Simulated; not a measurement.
`CO[SiH](F)[GeH3]` + NH₃ → `CO[SiH](N)F` + GeH₄ at 700 K and 1 bar (cleavage of the Si–Ge bond).

Isolated molecules relaxed with PBE0-D4/def2-TZVP; ΔE leaves out vibrations. CCSD(T)/CBS adds triple-zeta CCSD(T) − MP2 to the extrapolated MP2 energy (def2 sets, frozen cores). This one scheme is used for every species. For Ge outer-core shells are correlated without core-valence functions, which leaves a few kJ/mol of doubt a bond. Scalar relativity is left out up to krypton. One conformer a species, not always the lowest.

| species | CCSD(T)/CBS energy (Eh) | H − E (kJ/mol) | S (J/(mol·K)) |
| --- | --- | --- | --- |
| `CO[SiH](F)[GeH3]` | -2582.51664 | 296.8 | 532.9 |
| NH₃ | -56.50880 | 116.9 | 226.5 |
| `CO[SiH](N)F` | -560.55584 | 292.7 | 476.1 |
| GeH₄ | -2078.49493 | 112.9 | 267.3 |

H − E and S are ideal-gas, rigid-rotor, harmonic terms from PBE0-D4/def2-TZVP, for one conformer and one mirror image of each species. 1 Eh = 2625.50 kJ/mol, R = 8.31446 J/(mol·K).

**Question.** By hand: ΔE, ΔH, ΔS and ΔG.

**Answer.** ΔE = (-560.55584) + (-2078.49493) − (-2582.51664) − (-56.50880) = -0.02533 Eh = -66.5 kJ/mol. Δ(H − E) = 292.7 + 112.9 − 296.8 − 116.9 = -8.1, so ΔH = -74.6 kJ/mol. ΔS = 476.1 + 267.3 − 532.9 − 226.5 = -16.0 J/(mol·K). ΔG = -74.6 − 700 × (-16.0)/1000 = -63.4 kJ/mol.

**Question.** By hand: the equilibrium constant, and the temperature at which ΔG would vanish if ΔH and ΔS stayed fixed.

**Answer.** log₁₀ K = −ΔG/(RT ln 10) = 4.7. ΔG = 0 at ΔH/ΔS = 4662 K, far beyond where these terms or the molecules hold.

ΔH outweighs TΔS. A doubt of 5 kJ/mol in ΔE shifts log₁₀ K by 0.4 here. Other conformers and mirror images would add mixing entropy, several J/(mol·K) or more a flexible species. These are equilibria of isolated gas molecules and say nothing of rates. Largest T1 diagnostic: 0.012 (customary marks: 0.02 for closed shells, 0.045 for open ones).

Wall times of runs on species here (4 to 12 atoms): PBE0-D4/def2-TZVP relaxation (4 runs), 2.4 to 54 s each; PBE0-D4/def2-TZVP vibrational analysis (4 runs), 7.5 s to 4.3 min each. They ran on 2 to 4 threads of AMD EPYC 7R13 or Arm Neoverse V1 (where recorded). Some hosts were shared with other jobs. The program was a development build.
